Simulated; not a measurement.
An input meant for Cu(CO) (CuCO) (charge 0, doublet; atoms displaced at random, 0.15 Å in each coordinate).

```yaml
crystal:
  periodic: [false, false, false]
  atoms:
    - {symbol: Cu, position_ang: [-0.198522, 0.028370, -1.670768]}
    - {symbol: C, position_ang: [-0.118608, -0.010206, 0.384296]}
    - {symbol: O, position_ang: [0.101478, 0.028370, -1.670768]}
basis:
  gaussian: {orbitals: "6-31G*"}
magnetization: {spin_polarized: true, initial_magnetization: 1}
hamiltonian: {xc: {name: PBE0-DH}}
scf: {omitted_lower_state_checks: [starts]}
output: {forces: true}
```

```sh
$ dft run in.yaml --threads 4 --pin off --events-out ev --progress --plain --max-ram 3916MiB
```

It prints (some lines left out):

```
Functional definition: PBE0-DH
611 factors; integrals over basis functions are off by at most 1.6e-3 eV
mean field evaluation 1: about -45562.7619 eV, gradient 9.0e1 eV
mean field evaluation 2: about -45564.1871 eV, gradient 9.1e1 eV
mean field evaluation 4: about -45599.8661 eV, gradient 2.2e1 eV
mean field evaluation 8: about -45601.6862 eV, gradient 7.6e-1 eV
mean field evaluation 16: about -45601.9356 eV, gradient 1.6e-1 eV
mean field -45601.94033750 eV, -1675.8403972977 hartree, gradient 4.7e-6 eV, S^2 1.306861; 0 other end points of the search recorded, 0 dependent functions left out
7 core orbitals not correlated: weight in the atoms' cores, before any rotation towards them, 0.994 or more for the frozen orbitals, at most 0.003 for the correlated occupied ones
reference -45601.94035536 eV, -1675.8403979540 hartree; 15, 14 occupied and 44, 45 virtual orbitals, 611 factors
second order -11.10409398 eV of doubles, -0.00000000 eV of singles
Total energy: -45603.32836710 eV, -1675.8914064449 hartree
Atom 0 at    -0.198522     0.028370    -1.670768 Å, force -15332.989924     0.231049   -12.308710 eV/Å
Atom 1 at    -0.118608    -0.010206     0.384296 Å, force     2.058149     0.045802    -2.440015 eV/Å
Atom 2 at     0.101478     0.028370    -1.670768 Å, force 15330.931775    -0.276851    14.748725 eV/Å
Dipole moment:    -0.302125     0.009204    -0.490312 e Å
Checks for a lower state left out: starts
```

In this input one atom was put on top of another. The calculation finished and met its thresholds. The result belongs to that input, not to the species as meant.

The 6-31G sets use Cartesian d functions. Correlated methods freeze 7 core orbitals. The charge 0 doublet is spin-contaminated (final ⟨S²⟩ up to 1.31, 0.75 for a pure state).

The calculation behind this (3 atoms in its input) took 2.5 s on 4 threads of Arm Neoverse V2. The host was shared, and the program was a development build.
